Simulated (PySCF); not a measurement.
Constitutional and geometric isomers with formula C3H7N. Isolated molecules, 0 K electronic values unless said otherwise. One relaxed conformer stands for each flexible species; it need not be the lowest. Strings in code marks are SMILES.

All values below come from PBE0-D4/def2-TZVP (PySCF). All candidates: neutral, multiplicity 1. Delta-SCF ions had no search for a lower state. Excitations are Tamm–Dancoff values on a coarser integration grid. The basis has no diffuse functions, so Rydberg states are missing or too high.

* **vertical ionisation energy (Delta-SCF)**: 7.93 eV
* **brightest of the four lowest singlets (TDA)**: 7.05 eV
* **S1 excitation (TDA)**: 5.46 eV

Say which member has these values.
A. `NC1CC1`
B. `C/C=N\C`
C. `C/C=C\N`
D. `C=CNC` (C–C–N–C torsion 152°)

C, `C/C=C\N`. The others give `NC1CC1`: 9.24 eV, 7.79 eV, 6.71 eV; `C/C=N\C`: 9.12 eV, 8.08 eV, 5.00 eV; `C=CNC` (C–C–N–C torsion 152°): 7.89 eV, 6.46 eV, 5.80 eV
